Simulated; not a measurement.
Spin polarisation of the 6d1 shell in neutral actinium. Start: [Rn] 6d(up 0.5, down 0.5) 7s2; electrons of 6d are moved from spin down to spin up, other shells keep equal spins. Calculated with a radial shooting solver on a logarithmic mesh with Libxc functionals: scalar-relativistic Kohn-Sham, LDA (Slater exchange, Perdew-Wang correlation), spin-polarised, spherical densities, finite nucleus; Fermi nuclear charge, rms radius of each element as measured or else 0.836 A^(1/3) + 0.57 fm.

\begin{tabular}{lrrrrr}
moment (Bohr magnetons) & E - E(0) (eV) & e(6d up) (eV) & e(6d down) (eV) & 7s down minus up (eV) & 6p down minus up (eV) \\ \hline
0 & 0.000 & -2.378 & -2.378 & 0.000 & 0.000 \\
0.25 & -0.006 & -2.422 & -2.331 & 0.079 & 0.065 \\
0.5 & -0.023 & -2.463 & -2.282 & 0.159 & 0.131 \\
0.75 & -0.051 & -2.501 & -2.229 & 0.239 & 0.196 \\
1 & -0.091 & -2.536 & -2.172 & 0.320 & 0.261 \\
\end{tabular}

At moment 1 the spin-polarisation energy is -0.091 eV and the 6d exchange splitting 0.363 eV, that is 0.363 eV per Bohr magneton; E = -I m^2/4 would give I = 0.363 eV.

Run times: 5 timed runs behind this took 0.39 s of wall time each, on one thread (processor not recorded).
